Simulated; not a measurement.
A set of 12 reactions (ligand exchange), with CCSD(T)/CBS values in kJ/mol:

| reaction | ΔE |
| --- | --- |
| `Cl[SiH2][SiH](Cl)Cl` + HBr → `Cl[SiH2]Br` + `Cl[SiH2]Cl` | -98.7 |
| `C[O][Al]([F])[F]` + `C[SeH]` → `C[Se][Al]([F])[F]` + CH₃OH | 13.6 |
| `BN[SiH](F)F` + `[CH3][AlH][OH]` → `[CH3][AlH][O][SiH](F)F` + `BN` | -87.2 |
| `C=[N][AlH][SiH3]` + `[CH3][Al]([OH])[SiH3]` → `[CH3][Al]([SiH3])[O][SiH3]` + `C=[N][AlH2]` | -98.6 |
| `BS[SiH2]C` + `[SiH3][TeH]` → `C[SiH2][Te][SiH3]` + `BS` | -16.8 |
| `[SiH3]C[SeH]` + `[OH][Hf]([Cl])([Cl])[Cl]` → `[SiH3][O][Hf]([Cl])([Cl])[Cl]` + `C[SeH]` | -112.4 |
| `O[SiH](O)/C=[CH]\[GeH3]` + `N[Si](F)(F)F` → `O[SiH](O)N[Si](F)(F)F` + `C=[CH][GeH3]` | -82.8 |
| `FBN[SiH3]` + `NCBCl` → `[SiH3]NCBCl` + `NBF` | 6.0 |
| `O[BH][GeH3]` + H₂Te → `OB[TeH]` + GeH₄ | -62.9 |
| `[SiH3][SbH][SiH3]` + `[CH3][In]([NH2])[OH]` → `[CH3][In]([NH2])[O][SiH3]` + `[SiH3][SbH2]` | -68.8 |
| `C[SiH2][SbH][SH]` + PH₃ → `C[SiH2]P` + `[SH][SbH2]` | 17.6 |
| `C#[C][SnH3]` + `CCN` → `CC[NH][SnH3]` + `C#C` | 24.9 |

Isolated molecules relaxed with PBE0-D4/def2-TZVP; ΔE leaves out vibrations. CCSD(T)/CBS adds triple-zeta CCSD(T) − MP2 to the extrapolated MP2 energy (def2 sets, frozen cores). This one scheme is used for every species. Functionals use def2-TZVPP. B3LYP here is the variant with VWN-RPA as its local correlation; programs differ in this. def2 core potentials past Kr. For Br, Ge, Hf, In, Sb, Se, Sn, Te outer-core shells are correlated without core-valence functions, which leaves a few kJ/mol of doubt a bond. Scalar relativity is left out up to krypton. One conformer a species, not always the lowest.

(1) Give the mean, mean absolute and largest difference (level minus CCSD(T)/CBS, kJ/mol) for: PBE-D4, r2SCAN-D4, ωB97X-V, ωB97M-V, PBE, r2SCAN, PBE0, B3LYP, HF/def2-TZVPP, SCS-MP2/def2-TZVPP, CCSD/def2-TZVPP, HF/def2-QZVPP, HF/CBS(def2), MP2/CBS(def2). (Best estimate.)

The largest T1 diagnostic in the set is 0.015, for `C=[N][AlH][SiH3]` (customary mark 0.02).

CCSD(T)/CBS is a level of theory with its own doubt, and the functionals carry their triple-zeta basis error, so these figures describe this set and don't rank the functionals.

## Answers

(1) The program gave:
```csv
level,mean,mean absolute,largest
PBE-D4,6.6,9.0,28.1
r2SCAN-D4,0.6,2.6,7.2
ωB97X-V,0.8,2.6,-5.5
ωB97M-V,0.1,2.6,4.5
PBE,6.4,8.9,29.9
r2SCAN,0.6,2.8,7.9
PBE0,3.8,6.0,19.2
B3LYP,0.0,4.2,8.3
HF/def2-TZVPP,-8.1,14.4,-30.3
SCS-MP2/def2-TZVPP,-2.8,5.7,-13.5
CCSD/def2-TZVPP,-0.6,4.6,-10.1
HF/def2-QZVPP,-9.0,15.3,-32.8
HF/CBS(def2),-9.1,15.5,-33.1
MP2/CBS(def2),-2.1,3.7,-9.6
```

Wall-clock times of runs on species here (2 to 14 atoms): PBE-D4/def2-TZVPP single point (47 runs), 0.3 to 12 s each on 2 to 4 threads, plus one NVIDIA H100 GPU for 4 of the runs; wB97X-V/def2-TZVPP single point (47 runs), 0.75 to 17 s each on 2 to 4 threads, plus one NVIDIA H100 GPU for 4 of the runs; MP2/def2-QZVPP single point (35 runs), 3.4 to 36 s each on 2 to 4 threads, plus one NVIDIA H100 GPU for 4 of the runs; PBE0-D4/def2-TZVP vibrational analysis (44 runs), 1.5 s to 4.2 min each on 2 to 4 threads, plus one NVIDIA H100 GPU for 3 of the runs. They ran on various AMD EPYC, Arm Neoverse and Intel Xeon processors (where recorded). Some hosts and some GPUs were shared, so the times are rough. The program was a development build.
